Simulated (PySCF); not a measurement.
Here is a job for PySCF.
```python
from pyscf import gto, scf, dft

mol = gto.M(
    atom='''
C    -0.00149191    0.04693566   -1.12182869
Cl    0.00086957   -0.02735682    0.65386656
H    -0.03217621    1.09066645   -1.41847283
H     0.90554001   -0.42739850   -1.48323349
H    -0.87919504   -0.47981606   -1.48305307
''',
    basis='aug-cc-pvtz',
    verbose=4,
)

mf = dft.RKS(mol)
mf.xc = 'pbe'
mf = mf.density_fit(auxbasis='def2-universal-jkfit')
mf.kernel()
```

Q: What does this run give for the total energy, HOMO energy, HOMO-LUMO gap, dipole moment?

A: 
```json
{
  "total_energy": "-499.897194 Ha",
  "HOMO energy": "-7.08 eV",
  "HOMO-LUMO gap": "6.30 eV",
  "dipole_moment": "1.87 D"
}
```
